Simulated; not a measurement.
The numbers below are computed, except where a source is named.
The astatine anion At-, [Rn], held by a Watson sphere: a shell of charge +1 at radius R that stands for the Madelung well of a crystal (potential energy -1/R inside, -1/r outside, in hartree with lengths in bohr). Level of theory: scalar-relativistic Kohn-Sham, LB94 model potential, spin-unpolarised, spherical densities, point nucleus (a radial shooting solver on a logarithmic mesh with Libxc functionals). Response by self-consistent Sternheimer equations with the Hartree and adiabatic LDA kernel, the relativistic mass of each level held fixed and spin-orbit coupling left out. The sphere does not respond.

| R (bohr) | e(5d) (eV) | e(6s) (eV) | e(6p) (eV) | <r> 6p (bohr) | sum of <r^2> (bohr^2) | X-ray form factor at sin(theta)/lambda = 0.1 1/angstrom | alpha (bohr^3) |
|---|---|---|---|---|---|---|---|
| 3.24 | -44.708 | -23.761 | -10.776 | 2.658 | 84.92 | 80.759 | 47.07 |
| 3.76 | -44.146 | -23.120 | -10.163 | 2.697 | 86.58 | 80.703 | 52.29 |
| 3.88 | -44.021 | -22.983 | -10.027 | 2.704 | 86.89 | 80.693 | 53.43 |
| 4.58 | -43.332 | -22.250 | -9.286 | 2.734 | 88.32 | 80.654 | 59.31 |
| 6.26 | -42.019 | -20.912 | -7.931 | 2.762 | 89.78 | 80.623 | 67.64 |
| 6.46 | -41.895 | -20.787 | -7.805 | 2.763 | 89.86 | 80.622 | 68.18 |

Estimate the row for R = 4.46 bohr.

Answer. e(5d) (eV) -43.444; e(6s) (eV) -22.367; e(6p) (eV) -9.406; <r> 6p (bohr) 2.730; sum of <r^2> (bohr^2) 88.12; X-ray form factor at sin(theta)/lambda = 0.1 1/angstrom 80.659; alpha (bohr^3) 58.40.

Run times: 7 timed runs behind this took 0.38 to 0.39 s of wall time each (median 0.39 s), on one thread (processor not recorded).
